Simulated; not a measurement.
System: C$_{2}$H$_{2}$BBr$_{2}$ (charge -1, singlet). It need not be the lowest isomer of its formula. Whether it binds its extra electron was not tested at this geometry. 
Structure (B3LYP-D3(BJ)/def2-TZVP minimum search):
SMILES: C=[C-]B(Br)Br
```xyz
7

C     -2.0540    -2.4057     0.6049
C     -1.2172    -1.4257     0.3585
B     -0.3251    -0.3807     0.0957
Br    -0.7960     1.5557     0.3691
Br     1.5423    -0.6816    -0.5889
H     -2.1258    -2.8984     1.5803
H     -2.7437    -2.8050    -0.1461
```
Charge -1, spin multiplicity 1.

Basis-set convergence of Hartree-Fock and CCSD correlation energies (hartree) with the program. Correlated levels leave the core frozen unless marked. No spin-orbit coupling. The frozen core is the preceding noble-gas configuration, with the filled d and f shells of earlier blocks. No relativistic terms.

| basis | functions | E(HF) | E(corr, CCSD) |
|---|---|---|---|
| aug-cc-pVDZ | 159 | -5246.43172 | -0.65186 |
| aug-cc-pVTZ | 302 | -5246.60098 | -0.80236 |
| aug-cc-pVQZ | 518 | -5246.61180 | -0.85074 |

Extrapolating the two largest sets (X = 3 and 4) as X^-3: E(corr) = (64·(-0.85074) - 27·(-0.80236))/37 = -0.8860 Eh, an estimate of the basis-set limit. The largest set recovers 96.0 % of it, the smallest 73.6 %.
